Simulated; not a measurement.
Isolated molecules relaxed with PBE0-D4/def2-TZVP; ΔE leaves out vibrations. CBS: MP2 limit from def2 TZ/QZ plus the TZ coupled-cluster correction, frozen cores. DFT in def2-TZVPP. B3LYP here is the variant with VWN-RPA as its local correlation; programs differ in this. HSE06 is defined as in plane-wave codes. Elements past krypton have def2 core potentials. For Ti, Y outer-core shells are correlated without core-valence functions, which leaves a few kJ/mol of doubt a bond. Scalar relativity is left out up to krypton. One conformer a species, not always the lowest.

Consider the redistribution: `[NH2][Ti]([Cl])([Cl])[Cl]` + `[OH][Y]([F])[F]` → `[OH][Ti]([Cl])([Cl])[Cl]` + `[NH2][Y]([F])[F]`.

`[NH2][Ti]([Cl])([Cl])[Cl]`:

Cartesian coordinates in Å:
```
N -0.056 1.157 0.199
Ti 0.013 -0.657 -0.094
Cl -1.975 -1.277 -0.741
Cl 1.467 -1.079 -1.679
Cl 0.675 -1.585 1.765
H 0.553 1.653 0.837
H -0.678 1.788 -0.288
```

`[OH][Y]([F])[F]`:

Cartesian coordinates in Å:
```
O -0.003 0.146 1.415
Y 0.001 -0.061 -0.585
F 1.114 1.155 -1.730
F -1.107 -1.484 -1.462
H -0.005 0.244 2.362
```

`[OH][Ti]([Cl])([Cl])[Cl]`:

```xyz
6

O     1.021    0.766    0.556
Ti   -0.276   -0.105   -0.221
Cl   -1.075    1.092   -1.858
Cl    0.487   -2.002   -0.974
Cl   -1.836   -0.519    1.243
H     1.679    0.768    1.253
```

`[NH2][Y]([F])[F]`:

```xyz
6

N    -0.478    0.410   -0.995
Y     0.387   -0.334    0.807
F     2.314   -0.893    0.766
F    -0.774   -0.429    2.440
H    -1.431    0.729   -1.126
H    -0.019    0.517   -1.892
```

```tsv
level	ΔE (kJ/mol)	difference from CCSD(T)/CBS
LDA (SPW92)	15.6	-12.6
PBE-D4	16.5	-11.7
revPBE-D4	17.6	-10.6
BLYP-D4	19.1	-9.1
r2SCAN-D4	18.0	-10.2
B97M-V	18.3	-9.9
PBE0-D4	19.9	-8.3
r2SCANh-D4	19.2	-9.0
r2SCAN0-D4	20.7	-7.5
HSE06-D4	19.5	-8.7
BHLYP-D4	23.9	-4.3
CAM-B3LYP-D4	22.8	-5.4
B2PLYP	22.0	-6.2
PBE-QIDH	22.7	-5.5
PBE	15.1	-13.1
revPBE	14.4	-13.8
BLYP	16.2	-12.0
r2SCAN	17.5	-10.7
PBE0	18.6	-9.6
B3LYP	19.2	-9.0
r2SCANh	18.7	-9.5
r2SCAN0	20.3	-7.9
HSE06	18.3	-9.9
BHLYP	22.2	-6.0
CAM-B3LYP	21.4	-6.8
LC-ωPBE	22.2	-6.0
RPA@PBE/def2-TZVPP	19.9	-8.3
HF/def2-SVP	29.8	1.6
MP2/def2-SVP	24.7	-3.5
CCSD/def2-SVP	25.6	-2.6
CCSD(T)/def2-SVP	24.1	-4.1
HF/def2-TZVPP	22.0	-6.2
MP2/def2-TZVPP	26.5	-1.7
SCS-MP2/def2-TZVPP	25.9	-2.3
CCSD/def2-TZVPP	22.6	-5.6
CCSD(T)/def2-TZVPP	22.4	-5.8
MP2/def2-QZVPP	30.3	2.1
HF/CBS(def2)	23.5	-4.7
MP2/CBS(def2)	32.3	4.1
CCSD/CBS(def2)	28.5	0.3
CCSD(T)/CBS	28.2	0
```

What do rigid-rotor, harmonic-oscillator terms from PBE0-D4/def2-TZVP frequencies (298.15 K, 1 bar) make of the CCSD(T)/CBS value? (Estimate.)

Computed: ΔZPE = -0.1 kJ/mol, ΔH = +28.0 kJ/mol, ΔS = -6 J/(mol·K), ΔG = +29.8 kJ/mol. Modes under 50 cm⁻¹ make the entropy rough.

Largest T1 diagnostic among the species: 0.025, so the coupled-cluster value is less sure than usual.

Leaving LDA and LC-ωPBE aside and taking each functional with its dispersion term where it has one, the values spread over 7.4 kJ/mol, from PBE-D4 to BHLYP-D4. From BLYP to BHLYP (50 % exact exchange), in def2-TZVPP and without D4, ΔE moves by +6.0 kJ/mol.

Wall times of runs on species here (5 to 7 atoms): revPBE-D4/def2-TZVPP single point (4 runs), 1.2 to 2.9 s each; PBE0-D4/def2-TZVPP single point (4 runs), 1.5 to 5.5 s each; B3LYP-D4/def2-TZVPP single point (4 runs), 1.9 to 9.5 s each; r2SCANh-D4/def2-TZVPP single point (4 runs), 2.8 to 11 s each; B97M-V/def2-TZVPP single point (4 runs), 5.5 to 13 s each; PBE0-D4/def2-TZVP vibrational analysis (4 runs), 36 s to 2.3 min each. They ran on 2 to 4 threads of Arm Neoverse V1 or Intel Xeon Platinum 8488C (where recorded). Some hosts were shared, so the times are rough. The program was a development build.
